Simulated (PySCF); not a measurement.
- geometry: GFN2-xTB
- GIAO PBE0/pcSseg-1 shieldings
- run in PySCF 2.14.0 with density-fitted response routines
- a single conformation, gas phase, non-relativistic, averaged over atoms made equivalent by symmetry, fast rotation or ring inversion

Scale: ¹H (σref 31.72), ¹³C (σref 186.93) vs TMS (reference shieldings calculated alike). Acid and N–H amide carbonyl carbons lie up to 10 ppm further downfield in solution (hydrogen bonding). Shifts are as computed. Against solution values, carbons near 30 ppm lie about +3 ppm off and those near 130 ppm about +5 ppm (rms about the fit 2.1 ppm; single classes can miss by 10 ppm). Of 1328 compounds with measured shifts, 309 miss one by over three times the rms of a fit or turn the order of signals round; such compounds aren't used in these exercises. Signals without a measured value on file couldn't be tested in this way; 1H shifts scatter by 0.2 ppm about their fit, and single ones miss by 0.5 ppm. Groups on amide-type nitrogens are kept apart (slow C–N rotation). OH and NH positions are gas-phase values without hydrogen bonding to other molecules.

**Question.** Order these molecules by the shift of their most shielded carbon-bound hydrogen, lowest δ first.
A. CN[SiH2]C
B. C=C/C=C\COC
C. C/C=C(\F)C(=O)OCC#N
D. C=CC(=C)C(=C)C(N)=O
E. CNc1cccc(O)c1

**Answer.** A (0.25 ppm, hydrogen on a methyl carbon bonded to Si), C (2.14 ppm, hydrogen on an allylic methyl carbon), E (2.90 ppm, hydrogen on a methyl carbon bonded to N), B (3.53 ppm, hydrogen on a methyl carbon bonded to O), D (5.37 ppm, hydrogen on a terminal =CH2 carbon).

**Question.** Order these molecules by the shift of their most deshielded carbon-bound hydrogen, lowest δ first.
A. C=CC(=C)C(=C)C(N)=O
B. CN[SiH2]C
C. CNc1cccc(O)c1

**Answer.** B (2.69 ppm, hydrogen on a methyl carbon bonded to N), A (6.77 ppm, hydrogen on an alkene CH), C (7.29 ppm, hydrogen on an aromatic CH).

**Question.** How many ¹³C and ¹H signals does each give (equivalence by symmetry and fast rotation, but not about amide C–N or C=N bonds)? `CN[SiH2]C`, `C=C/C=C\COC`, `C/C=C(\F)C(=O)OCC#N`, `CNc1cccc(O)c1`, `C=CC(=C)C(=C)C(N)=O`

**Answer.** CN[SiH2]C: 2 C, 4 H; C=C/C=C\COC: 6 C, 7 H; C/C=C(\F)C(=O)OCC#N: 6 C, 3 H; CNc1cccc(O)c1: 7 C, 7 H; C=CC(=C)C(=C)C(N)=O: 7 C, 9 H.

Timing: 5 timed runs behind this (PBE0/pcSseg-1 NMR shielding; inputs of 13 to 18 atoms) needed 11 to 50 s of wall time each (median 32 s), on one thread of various Arm Neoverse and Intel Xeon processors (where recorded). Some hosts were shared with other jobs.
